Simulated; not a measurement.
`[NH2][Y]([F])[Cl]` + `C[N](C)[V](=[NH])([NH2])[NH2]` → `C[N](C)[Y]([NH2])[F]` + `[NH]=[V]([NH2])([NH2])[Cl]`  (redistribution)

Calculated with an electronic-structure code (gas phase, PBE0-D4/def2-TZVP geometries, no zero-point term in ΔE). CCSD(T)/CBS adds triple-zeta CCSD(T) − MP2 to the extrapolated MP2 energy (def2 sets, frozen cores). Functionals use def2-TZVPP. B3LYP here is the variant with VWN-RPA as its local correlation; programs differ in this. Elements past krypton have def2 core potentials. For V, Y outer-core shells are correlated without core-valence functions, which leaves a few kJ/mol of doubt a bond. Scalar relativity is left out up to krypton. Each species was taken in one conformer, which may not be the lowest.

`[NH2][Y]([F])[Cl]`:

Z-matrix (Å, degrees):
```
Y
F 1 1.991
Cl 1 2.482 2 125.6
N 1 2.117 2 115.5 3 179.9
H 1 2.845 2 99.0 3 179.9
H 1 2.839 2 132.2 3 179.8
```

`C[N](C)[V](=[NH])([NH2])[NH2]`:

Z-matrix (Å, degrees):
```
C
V 1 2.777
N 1 1.444 2 36.3
H 1 1.093 2 75.2 3 169.2
H 1 1.099 2 129.9 3 68.8
H 1 1.099 2 118.8 3 -87.6
N 2 1.627 1 134.6 3 10.6
N 2 1.868 1 91.5 3 -120.1
N 2 1.843 1 97.0 3 132.5
C 3 1.438 1 113.1 2 -171.3
H 7 1.012 2 155.3 1 -127.7
H 8 1.011 2 121.5 1 63.0
H 8 1.011 2 120.7 1 -151.8
H 9 1.011 2 122.8 1 35.6
H 9 1.007 2 125.4 1 -134.1
H 10 1.099 3 111.2 1 57.7
H 10 1.099 3 110.8 1 -61.4
H 10 1.088 3 110.0 1 178.2
```

`C[N](C)[Y]([NH2])[F]`:

Z-matrix (Å, degrees):
```
Y
N 1 2.148
N 1 2.141 2 117.9
F 1 2.015 2 121.4 3 -179.7
C 1 3.233 2 138.5 3 -0.2
C 1 3.133 2 94.6 3 0.1
H 1 2.871 2 16.4 3 -179.8
H 2 1.013 1 127.4 3 -0.1
H 5 1.102 1 124.4 2 76.5
H 5 1.102 1 124.3 2 -75.9
H 5 1.096 1 79.5 2 -179.7
H 6 1.098 1 75.1 2 0.2
H 6 1.102 1 125.3 2 100.6
H 6 1.102 1 125.3 2 -100.2
```

`[NH]=[V]([NH2])([NH2])[Cl]`:

```xyz
10

N    -0.418   -0.241    1.620
V    -0.229    0.325    0.133
N    -0.970   -0.920   -0.973
N     1.568    0.516   -0.105
Cl   -1.223    2.257   -0.159
H    -0.682   -0.360    2.590
H    -1.406   -1.784   -0.693
H    -0.889   -0.855   -1.979
H     2.285    0.305    0.570
H     1.964    0.758   -1.003
```

```csv
level,ΔE (eV)
PBE-D4,0.61
PBE0-D4,0.66
B3LYP-D4,0.68
r2SCAN,0.67
B3LYP,0.62
HF/def2-TZVPP,0.79
MP2/def2-TZVPP,0.49
MP2/def2-QZVPP,0.53
```

**Question.** What does CCSD(T)/CBS give? (An estimate is asked.)

**Answer.** Computed: +0.77 eV. The listed levels differ from it by -0.16, -0.11, -0.09, -0.10, -0.15, 0.02, -0.28, -0.24 eV.

Largest T1 diagnostic among the species: 0.031, so the coupled-cluster value is less sure than usual.

From PBE to PBE0 (25 % exact exchange), in def2-TZVPP and without D4, ΔE moves by +0.05 eV. The D4 term adds +0.05 eV with B3LYP and +0.03 eV with PBE0; it sums over pairs of atoms, weighted by their polarisabilities, and B3LYP, whose exchange is more repulsive, gets the larger term.

CCSD(T)/CBS has its own doubt, a few kJ/mol and more with outer-core shells, so smaller differences from it don't rank the levels.

Wall times of runs on species here (6 to 18 atoms): PBE-D4/def2-TZVPP single point (4 runs), 3 to 4.3 s each on 2 to 4 threads, plus one NVIDIA H100 GPU for 2 of the runs; PBE0-D4/def2-TZVPP single point (4 runs), 2 to 3.8 s each on 2 to 4 threads, plus one NVIDIA H100 GPU for 2 of the runs; B3LYP-D4/def2-TZVPP single point (4 runs), 2.8 to 6 s each on 2 to 4 threads, plus one NVIDIA H100 GPU for 2 of the runs; PBE0-D4/def2-TZVP relaxation (4 runs), 21 to 64 s each on 2 to 4 threads, plus one NVIDIA H100 GPU for 2 of the runs; CCSD(T)/def2-TZVPP single point (4 runs), 12 s to 5.1 min each on 2 to 4 threads, plus one NVIDIA H100 GPU for 2 of the runs; PBE0-D4/def2-TZVP vibrational analysis (2 runs), 70 s to 2.5 min each on 2 to 4 threads. They ran on AMD EPYC 7R13 or Arm Neoverse V2 (where recorded). Some hosts and some GPUs were shared, and the program was a development build.
